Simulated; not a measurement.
The numbers below are computed, except where a source is named.
All-electron atom: the beryllium ion Be2+ in [He].

Code: a radial shooting solver on a logarithmic mesh with Libxc functionals. Model: non-relativistic Kohn-Sham, LDA (Slater exchange, Perdew-Wang correlation), spin-polarised, spherical densities, point nucleus.

Energy parts (hartree):
total: -13.44391
kinetic: 13.34421
electron-nucleus: -29.19913
Hartree: 4.49210
exchange-correlation: -2.08109

Orbitals (lengths in bohr, moments of r in powers of bohr):
orbital  occ.  eigenvalue (hartree)     <r>
1s          2              -4.80613  0.4208

The highest occupied level is 1s at -130.78 eV. Virial ratio -V/T = 2.00747.

Run on one thread of a shared host, so times are rough (Intel(R) Xeon(R) Platinum 8259CL CPU @ 2.50GHz): 0.05 s of CPU time, 0.05 s wall, 13 iterations on 2476 mesh points.
